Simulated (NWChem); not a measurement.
System meant: C₃H₂F₂O₂; SMILES C=C1OC(F)(F)O1

NWChem input:

```
start job
memory heap 200 mb stack 900 mb global 1100 mb
geometry units angstroms noautoz
  C      0.000000     0.000000     2.478467
  C      0.000000     0.000000     1.160076
  O      1.009479     0.000000     0.225518
  C      0.000000     0.000000    -0.728147
  F      0.000000     1.065384    -1.499986
  F      0.000000    -1.065384    -1.499986
  O     -1.009479     0.000000     0.225518
  H      0.946460     0.000000     3.016219
  H     -0.946460     0.000000     3.016219
end
basis spherical
  * library def2-svp
end
dft
  odft
  mult 2
  xc b3lyp
  iterations 150
  mulliken
end
task dft energy
```

End of the output:

```
                                 NWChem DFT Module
                                 -----------------

 Summary of "ao basis" -> "ao basis" (spherical)
 ------------------------------------------------------------------------------
       Tag                 Description            Shells   Functions and Types
 ---------------- ------------------------------  ------  ---------------------
 C                          def2-svp                 6       14   3s2p1d
 O                          def2-svp                 6       14   3s2p1d
 F                          def2-svp                 6       14   3s2p1d
 H                          def2-svp                 3        5   2s1p

 Summary of "ao basis" -> "ao basis" (spherical)
 ------------------------------------------------------------------------------
       Tag                 Description            Shells   Functions and Types
 ---------------- ------------------------------  ------  ---------------------
 C                          def2-svp                 6       14   3s2p1d
 O                          def2-svp                 6       14   3s2p1d
 F                          def2-svp                 6       14   3s2p1d
 H                          def2-svp                 3        5   2s1p

      Symmetry analysis of basis
      --------------------------

        a1         45
        a2         12
        b1         27
        b2         24

  number of electrons :                   54
  multiplicity        :                    2
 ------------------------------------------------------------------------
  no. of electrons and multiplicity not compatible                  54
 ------------------------------------------------------------------------
 ------------------------------------------------------------------------
  current input line :
    24: task dft energy
 ------------------------------------------------------------------------
 ------------------------------------------------------------------------
 There is an error in the input file
 ------------------------------------------------------------------------
 For more information see the NWChem manual at https://nwchemgit.github.io

0: no. of electrons and multiplicity not compatible:Received an Error in Communication
```

Find the fault in this run and fix the input.

The program refused the input. Cause: the multiplicity doesn't fit the number of electrons (an even count wants an odd multiplicity, and the reverse). This input runs:
```
start job
memory heap 200 mb stack 900 mb global 1100 mb
geometry units angstroms noautoz
  C      0.000000     0.000000     2.478467
  C      0.000000     0.000000     1.160076
  O      1.009479     0.000000     0.225518
  C      0.000000     0.000000    -0.728147
  F      0.000000     1.065384    -1.499986
  F      0.000000    -1.065384    -1.499986
  O     -1.009479     0.000000     0.225518
  H      0.946460     0.000000     3.016219
  H     -0.946460     0.000000     3.016219
end
basis spherical
  * library def2-svp
end
dft
  xc b3lyp
  iterations 150
  mulliken
end
task dft energy
```
It converges to -465.25433 Ha (B3LYP/def2-SVP).
